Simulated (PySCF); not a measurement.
# Atomic charges against the basis set

C₄H₁₁GeP.
Structure used (PBE0-D3(BJ)/def2-SVP), in Å, numbered top down from 1:
```xyz
17
C4H11GeP angstrom
P      3.6061    0.3700    0.6566
Ge     1.4957   -0.4643    1.1824
C      0.2223   -0.3364   -0.2993
C     -1.2558   -0.6610    0.0430
C     -1.6568    0.7806   -0.3363
C     -0.1917    1.1024   -0.7017
H      3.6918   -0.3755   -0.5599
H      3.0763    1.5272    0.0050
H      1.6662   -1.9284    1.6428
H      0.9557    0.3635    2.3707
H      0.6210   -0.9296   -1.1364
H     -1.6991   -1.4445   -0.5894
H     -1.4539   -0.9329    1.0920
H     -2.0591    1.3748    0.4970
H     -2.3648    0.8548   -1.1744
H      0.2636    1.9121   -0.1087
H     -0.0232    1.3389   -1.7627
```

PBE0 throughout (PySCF), one geometry, spherical d and f functions. Isolated species at its PBE0-D3(BJ)/def2-SVP geometry (one conformer only). The calculation is non-relativistic, for germanium too. Atoms taken as equivalent share a column and are averaged. The first 7 of 12 kinds of atom are listed.

Mulliken charges (e):

```json
{"basis": "STO-3G", "functions": "58", "P1": "+0.180", "Ge2": "+0.282", "C3": "-0.188", "C4/C6": "-0.149", "C5": "-0.148", "H7/H8": "-0.080", "H9/H10": "-0.083"}
{"basis": "pcSseg-0", "functions": "96", "P1": "-0.336", "Ge2": "+0.489", "C3": "-0.821", "C4/C6": "-0.404", "C5": "-0.491", "H7/H8": "+0.095", "H9/H10": "+0.003"}
{"basis": "6-31G", "functions": "98", "P1": "-0.109", "Ge2": "+0.400", "C3": "-0.418", "C4/C6": "-0.320", "C5": "-0.331", "H7/H8": "-0.016", "H9/H10": "-0.058"}
{"basis": "6-31G*", "functions": "128", "P1": "-0.114", "Ge2": "+0.001", "C3": "-0.223", "C4/C6": "-0.350", "C5": "-0.341", "H7/H8": "+0.027", "H9/H10": "+0.034"}
{"basis": "cc-pVDZ", "functions": "156", "P1": "-0.139", "Ge2": "+0.228", "C3": "-0.251", "C4/C6": "-0.014", "C5": "-0.066", "H7/H8": "+0.031", "H9/H10": "-0.036"}
{"basis": "def2-SVP", "functions": "161", "P1": "-0.089", "Ge2": "+0.281", "C3": "-0.372", "C4/C6": "+0.021", "C5": "-0.083", "H7/H8": "+0.009", "H9/H10": "-0.051"}
{"basis": "pcSseg-1", "functions": "188", "P1": "-0.082", "Ge2": "+0.176", "C3": "-0.564", "C4/C6": "-0.152", "C5": "-0.230", "H7/H8": "+0.049", "H9/H10": "+0.011"}
{"basis": "aug-cc-pVDZ", "functions": "254", "P1": "-1.047", "Ge2": "-0.181", "C3": "+0.377", "C4/C6": "+0.875", "C5": "+0.608", "H7/H8": "+0.426", "H9/H10": "+0.255"}
{"basis": "def2-TZVP", "functions": "275", "P1": "-0.299", "Ge2": "+0.120", "C3": "-0.134", "C4/C6": "-0.188", "C5": "-0.172", "H7/H8": "+0.086", "H9/H10": "+0.003"}
```

IAO charges (e):

| basis | functions | P1 | Ge2 | C3 | C4/C6 | C5 | H7/H8 | H9/H10 |
| --- | --- | --- | --- | --- | --- | --- | --- | --- |
| STO-3G | 58 | +0.038 | +0.563 | -0.371 | -0.252 | -0.257 | -0.051 | -0.124 |
| pcSseg-0 | 96 | -0.149 | +0.396 | -0.368 | -0.268 | -0.277 | +0.024 | -0.057 |
| 6-31G | 98 | -0.133 | +0.420 | -0.348 | -0.267 | -0.271 | +0.010 | -0.068 |
| 6-31G* | 128 | -0.077 | +0.416 | -0.336 | -0.253 | -0.258 | -0.010 | -0.074 |
| cc-pVDZ | 156 | -0.090 | +0.443 | -0.340 | -0.255 | -0.260 | -0.005 | -0.083 |
| def2-SVP | 161 | -0.082 | +0.450 | -0.340 | -0.249 | -0.254 | -0.009 | -0.086 |
| pcSseg-1 | 188 | -0.088 | +0.453 | -0.348 | -0.254 | -0.259 | -0.006 | -0.085 |
| aug-cc-pVDZ | 254 | -0.102 | +0.448 | -0.342 | -0.261 | -0.267 | -0.001 | -0.084 |
| def2-TZVP | 275 | -0.085 | +0.460 | -0.348 | -0.262 | -0.267 | -0.009 | -0.088 |

Hirshfeld charges (e):

```csv
basis,functions,P1,Ge2,C3,C4/C6,C5,H7/H8,H9/H10
STO-3G,58,+0.091,+0.212,-0.066,-0.027,-0.024,-0.045,-0.069
pcSseg-0,96,-0.036,+0.285,-0.098,-0.062,-0.058,-0.014,-0.074
6-31G,98,-0.045,+0.249,-0.104,-0.057,-0.057,-0.010,-0.075
6-31G*,128,-0.041,+0.215,-0.095,-0.058,-0.058,-0.008,-0.066
cc-pVDZ,156,-0.025,+0.258,-0.099,-0.065,-0.063,-0.014,-0.077
def2-SVP,161,-0.019,+0.256,-0.100,-0.067,-0.065,-0.015,-0.077
pcSseg-1,188,-0.029,+0.272,-0.104,-0.071,-0.068,-0.013,-0.075
aug-cc-pVDZ,254,-0.027,+0.272,-0.116,-0.080,-0.076,-0.014,-0.074
def2-TZVP,275,-0.029,+0.269,-0.110,-0.076,-0.073,-0.014,-0.073
```

ESP-fitted charges (e):

```json
{"basis": "STO-3G", "functions": "58", "P1": "-0.189", "Ge2": "+0.203", "C3": "+0.065", "C4/C6": "-0.240", "C5": "-0.033", "H7/H8": "+0.062", "H9/H10": "-0.048"}
{"basis": "pcSseg-0", "functions": "96", "P1": "-0.478", "Ge2": "+0.362", "C3": "-0.047", "C4/C6": "-0.238", "C5": "-0.007", "H7/H8": "+0.148", "H9/H10": "-0.067"}
{"basis": "6-31G", "functions": "98", "P1": "-0.446", "Ge2": "+0.349", "C3": "-0.039", "C4/C6": "-0.192", "C5": "+0.045", "H7/H8": "+0.136", "H9/H10": "-0.073"}
{"basis": "6-31G*", "functions": "128", "P1": "-0.330", "Ge2": "+0.220", "C3": "-0.004", "C4/C6": "-0.202", "C5": "+0.032", "H7/H8": "+0.102", "H9/H10": "-0.044"}
{"basis": "cc-pVDZ", "functions": "156", "P1": "-0.291", "Ge2": "+0.264", "C3": "-0.007", "C4/C6": "-0.160", "C5": "+0.049", "H7/H8": "+0.084", "H9/H10": "-0.065"}
{"basis": "def2-SVP", "functions": "161", "P1": "-0.303", "Ge2": "+0.265", "C3": "-0.005", "C4/C6": "-0.156", "C5": "+0.048", "H7/H8": "+0.089", "H9/H10": "-0.065"}
{"basis": "pcSseg-1", "functions": "188", "P1": "-0.321", "Ge2": "+0.269", "C3": "+0.004", "C4/C6": "-0.175", "C5": "+0.063", "H7/H8": "+0.097", "H9/H10": "-0.063"}
{"basis": "aug-cc-pVDZ", "functions": "254", "P1": "-0.277", "Ge2": "+0.297", "C3": "-0.012", "C4/C6": "-0.186", "C5": "+0.051", "H7/H8": "+0.074", "H9/H10": "-0.074"}
{"basis": "def2-TZVP", "functions": "275", "P1": "-0.273", "Ge2": "+0.288", "C3": "+0.007", "C4/C6": "-0.194", "C5": "+0.051", "H7/H8": "+0.073", "H9/H10": "-0.073"}
```

Some averages cover members that differ in this geometry, most widely: C4/C6, ESP-fitted in def2-TZVP -0.237 to -0.152; C4/C6, ESP-fitted in aug-cc-pVDZ -0.228 to -0.144; C4/C6, ESP-fitted in 6-31G* -0.240 to -0.164; C4/C6, ESP-fitted in cc-pVDZ -0.193 to -0.127 e.

Problem. Which scheme is steadiest as the basis changes?

Solution. Largest range over the bases for any column: Hirshfeld 0.14 e, IAO 0.19 e, ESP-fitted 0.29 e, Mulliken 1.28 e. Hirshfeld charges move least and Mulliken charges most, counted in e. Without the minimal STO-3G basis the ranges are Hirshfeld 0.07, IAO 0.07, ESP-fitted 0.21, Mulliken 1.28 e.

Problem. How much do the charges still move between the two largest bases, aug-cc-pVDZ and def2-TZVP?

Solution. At most, over all atoms: Mulliken 1.087 e, IAO 0.017 e, Hirshfeld 0.005 e, ESP-fitted 0.019 e.

Problem. What do the same runs give for the total energy, the frontier levels and the dipole moment?

Solution. 
```tsv
basis	energy (Eh)	HOMO (eV)	LUMO (eV)	μ (D)
STO-3G	-2547.2150	-4.29	5.52	0.73
pcSseg-0	-2573.6304	-7.19	0.70	2.57
6-31G	-2576.3387	-6.94	0.66	2.63
6-31G*	-2576.4762	-6.96	0.74	2.12
cc-pVDZ	-2576.7630	-7.02	0.80	1.87
def2-SVP	-2576.3087	-7.06	0.92	1.91
pcSseg-1	-2576.5314	-7.15	0.59	1.96
aug-cc-pVDZ	-2576.7743	-7.08	-0.21	1.81
def2-TZVP	-2576.8509	-7.08	0.46	1.79
```

The dipole is fixed by the density alone, so its range of 1.90 D shows that the density itself changes with the basis, not only its division among atoms.

Run times: 9 timed runs behind this (inputs of 17 atoms) took 6.7 to 52 s of wall time each (median 22 s), on one thread (processor not recorded). For example: PBE0/STO-3G NMR shielding, 6.7 s; PBE0/6-31G NMR shielding, 14 s; PBE0/6-31G* NMR shielding, 18 s; PBE0/cc-pVDZ NMR shielding, 24 s; PBE0/pcSseg-1 NMR shielding, 28 s; PBE0/def2-TZVP NMR shielding, 52 s. Each time covers all that its run computed.
